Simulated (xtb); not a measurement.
Intended: C2H2F, doublet, at a GFN2-xTB geometry, GFN2-xTB (xtb).

xtb was given this input:
```
$ xtb mol.xyz --gfn 2 --chrg 0 --uhf 1 --iterations 3 --json

# file mol.xyz
5

C      0.01269615     0.41171885    -0.01137087
C      1.19873388    -0.11100266    -0.02785296
F     -1.19104254    -0.12604551     0.03401395
H      1.37985501    -1.18518672    -0.00369633
H      2.07094770     0.51529918    -0.06708620
```

Output, abridged:

```
          :  -> SCF convergence          0.1000000E-05 Eh   :
          :  -> wf. convergence          0.1000000E-03 e    :
          :  Broyden damping             0.4000000          :
          :  net charge                          0          :
          :  unpaired electrons                  1          :
          ...................................................

 iter      E             dE          RMSdq      gap      omega  full diag
   1     -9.9838754 -0.998388E+01  0.499E+00    3.55       0.0  T
   2     -9.9907337 -0.685835E-02  0.375E+00    3.98       1.0  T
   3     -9.9973422 -0.660851E-02  0.209E+00    3.62       1.0  T

   *** convergence criteria cannot be satisfied within 3 iterations ***

         #    Occupation            Energy/Eh            Energy/eV
      -------------------------------------------------------------
         1        2.0000           -0.8316808             -22.6312
       ...           ...                  ...                  ...
         3        2.0000           -0.5850882             -15.9211
         4        2.0000           -0.5402562             -14.7011
         5        2.0000           -0.5370160             -14.6129
         6        2.0000           -0.5347698             -14.5518
         7        2.0000           -0.4979868             -13.5509
         8        2.0000           -0.4286550             -11.6643
ERROR STOP

Error termination. Backtrace:
         9        1.0000           -0.3442284              -9.3669 (HOMO)
        10                         -0.2113036              -5.7499 (LUMO)
        11                          0.0775123               2.1092
        12                          0.1585309               4.3138
        13                          0.3387089               9.2167
        14                          0.6779899              18.4490
      -------------------------------------------------------------
                  HL-Gap            0.1329248 Eh            3.6171 eV
             Fermi-level           -0.3321039 Eh           -9.0370 eV

########################################################################
[ERROR] Program stopped due to fatal error
-3- Single point calculation terminated
-2- xtb_calculator_singlepoint: Electronic structure method terminated
-1- scf: Self consistent charge iterator did not converge
########################################################################

abnormal termination of xtb
```

Q: What went wrong, and how is it mended?

A: --iterations 3 is too few SCF cycles. The run doesn't converge: `-1- scf: Self consistent charge iterator did not converge`. Mend: leave the default.
```diff
-$ xtb mol.xyz --gfn 2 --chrg 0 --uhf 1 --iterations 3 --json
+$ xtb mol.xyz --gfn 2 --chrg 0 --uhf 1 --json
```
The mended run converges to -9.89385 Eh.
